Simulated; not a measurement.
Basis-set series for CH3Cl3FNW (`C[N]=[W]([F])([Cl])([Cl])[Cl]`). Total charge 0; spin multiplicity 1. W: def2 effective core potential. The structure was optimised at the PBE0-D4/def2-TZVP level.

Cartesian coordinates in Å:
```
C 1.0044 0.5018 -1.3917
N 0.2142 0.1411 -0.2796
W -0.7390 -0.3169 1.0499
F -0.8970 1.2405 2.0762
Cl 0.8089 -0.9706 2.6257
Cl -2.8872 0.1473 0.3602
Cl -1.1386 -2.5361 0.6074
H 1.9752 0.8718 -1.0506
H 0.5030 1.2894 -1.9610
H 1.1561 -0.3683 -2.0364
```

| functional | basis | functions | energy (Eh) | HOMO (eV) | LUMO (eV) |
| --- | --- | --- | --- | --- | --- |
| PBE0-D4 | def2-TZVPP | 317 | -1641.91195 | -8.62 | -3.87 |
| PBE0-D4 | def2-QZVPP | 552 | -1641.96385 | -8.64 | -3.90 |
| ωB97M-V | def2-TZVPP | 317 | -1642.34089 | -10.78 | -1.80 |
| ωB97M-V | def2-QZVPP | 552 | -1642.39044 | -10.81 | -1.85 |

**Question.** Give the rows for def2-SVP. (Best estimate.)

**Answer.** The program gave:
```csv
functional,basis,functions,energy (Eh),HOMO (eV),LUMO (eV)
PBE0-D4,def2-SVP,143,-1641.18415,-8.61,-3.92
ωB97M-V,def2-SVP,143,-1641.61082,-10.73,-1.82
```

Wall-clock times of runs on this molecule (10 atoms): PBE0-D4/def2-TZVPP single point, 4.3 s; PBE0-D4/def2-TZVP vibrational analysis, 1.9 min. They ran on one NVIDIA H100 GPU, with 2 threads of AMD EPYC 7R13. The hosts and some GPUs were shared, so the times are rough. The program was a development build.
